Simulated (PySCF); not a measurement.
Compound: cis-Sn(SMe2)2F4, C4H12F4S2Sn.
Structure used (PBE0-D3(BJ)/def2-SVP), in Å, numbered top down from 1:
```
atom  x, y, z in Å
Sn1   -0.619    0.025   -0.605
S2    -0.642   -0.067    2.055
C3    -1.793   -1.448    2.225
C4    -1.730    1.350    2.319
H5    -2.656   -1.270    1.570
H6    -2.089   -1.554    3.277
H7    -1.254   -2.337    1.875
H8    -2.598    1.256    1.653
H9    -2.023    1.399    3.376
H10   -1.151    2.235    2.028
F11   -0.463    0.096   -2.548
S12    2.042   -0.019   -0.665
C13    2.267    1.424   -1.727
C14    2.220   -1.374   -1.846
H15    1.591    1.336   -2.588
H16    3.319    1.496   -2.034
H17    1.970    2.292   -1.126
H18    1.551   -1.189   -2.696
H19    3.270   -1.458   -2.156
H20    1.889   -2.278   -1.320
F21   -2.559    0.056   -0.419
F22   -0.303    1.934   -0.261
F23   -0.381   -1.916   -0.407
```

Computed, not measured: PySCF 2.14.0, PBE0-D3(BJ)/def2-SVP geometry optimisation, gas phase, def2 core potentials past Kr.

Question: Which atoms are bound to Sn1, and at what distances?

Answer: 6 atoms: F21 1.950 Å, F11 1.950 Å, F23 1.965 Å, F22 1.966 Å, S2 2.662 Å, S12 2.662 Å. The nearest atom not counted as bound is H8, at 3.25 Å (others tie with it).

Question: List the angles at Sn1.

Answer: 
```json
{"angle": "S2–Sn1–F11", "degrees": "175.9", "distance of the outer atoms (Å)": "4.61"}
{"angle": "S12–Sn1–F21", "degrees": "175.8", "distance of the outer atoms (Å)": "4.61"}
{"angle": "F22–Sn1–F23", "degrees": "157.2", "distance of the outer atoms (Å)": "3.85"}
{"angle": "F11–Sn1–F21", "degrees": "100.0", "distance of the outer atoms (Å)": "2.99"}
{"angle": "F21–Sn1–F22", "degrees": "97.3", "distance of the outer atoms (Å)": "2.94"}
{"angle": "F11–Sn1–F23", "degrees": "97.3", "distance of the outer atoms (Å)": "2.94"}
{"angle": "F21–Sn1–F23", "degrees": "97.3", "distance of the outer atoms (Å)": "2.94"}
{"angle": "F11–Sn1–F22", "degrees": "97.3", "distance of the outer atoms (Å)": "2.94"}
{"angle": "S2–Sn1–S12", "degrees": "91.8", "distance of the outer atoms (Å)": "3.82"}
{"angle": "F11–Sn1–S12", "degrees": "84.1", "distance of the outer atoms (Å)": "3.14"}
{"angle": "S2–Sn1–F21", "degrees": "84.0", "distance of the outer atoms (Å)": "3.13"}
{"angle": "S2–Sn1–F23", "degrees": "82.3", "distance of the outer atoms (Å)": "3.09"}
{"angle": "S12–Sn1–F23", "degrees": "82.3", "distance of the outer atoms (Å)": "3.09"}
{"angle": "S2–Sn1–F22", "degrees": "81.9", "distance of the outer atoms (Å)": "3.08"}
{"angle": "S12–Sn1–F22", "degrees": "81.9", "distance of the outer atoms (Å)": "3.08"}
```

Question: What is the shape at Sn1?

Answer: Distorted octahedral: the three widest angles are 175.9°, 175.8° and 157.2°, the others run from 81.9° to 100.0°. The Sn–F distances aren't all alike: 1.950 to 1.966 Å.

Question: What are the other bond lengths?

Answer: S2–C3 and 3 like bonds 1.806 Å. (A selection.)

Question: Give some angles away from the centre.

Answer: Sn1–S2–C3 97.3°, C3–S2–C4 101.7°.

Question: What are the rotational constants (commonest isotopes, rigid rotor)?

Answer: A = 887.1, B = 461.8, C = 450.7 MHz: a near-prolate asymmetric top.

Point group: C2v (tolerance 0.08 Å). Charge 0, singlet. PBE0-D3(BJ)/def2-SVP frequencies: not computed here.

The run took 4.3 min wall, 10 min CPU on an Intel Xeon 6975P-C with 2 threads, no GPU, shared host, and the process peaked at 1.7 GiB of memory. These figures are those of the optimisation.
